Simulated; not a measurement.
Two isomers of CH8OSSi2: A = `C[SiH](S)O[SiH3]`, B = `[SiH3]OCS[SiH3]`.

Isolated molecules relaxed with PBE0-D4/def2-TZVP; ΔE leaves out vibrations. CCSD(T)/CBS adds triple-zeta CCSD(T) − MP2 to the extrapolated MP2 energy (def2 sets, frozen cores). Functionals use def2-TZVPP. B3LYP here is the variant with VWN-RPA as its local correlation; programs differ in this. One conformer a species, not always the lowest.

Task: Which is lower in electronic energy at CCSD(T)/CBS, and by how much? (Estimate.)

Result: The calculation gave: A, by 65.2 kcal/mol.

Task: Give E(B) − E(A) in kcal/mol with CCSD(T)/def2-TZVPP, CCSD/def2-TZVPP, r2SCAN-D4, B3LYP, B2PLYP, PBE-D4, ωB97M-V. (Estimate.)

Result: Computed: CCSD(T)/def2-TZVPP 64.3, CCSD/def2-TZVPP 65.1, r2SCAN-D4 64.7, B3LYP 63.0, B2PLYP 64.4, PBE-D4 60.2, ωB97M-V 64.6. None reverses the order clearly.

Largest T1 diagnostic: 0.012.

From PBE to PBE0 (25 % exact exchange), in def2-TZVPP and without D4, E(B) − E(A) moves by +2.5 kcal/mol.

Wall-clock times of runs on species here (13 atoms): PBE-D4/def2-TZVPP single point (2 runs), 2 to 4.2 s each; CCSD(T)/def2-TZVPP single point (2 runs), 2.8 to 6.6 min each. They ran on 4 threads of Arm Neoverse V1 (where recorded). Some hosts were shared with other jobs. The program was a development build.
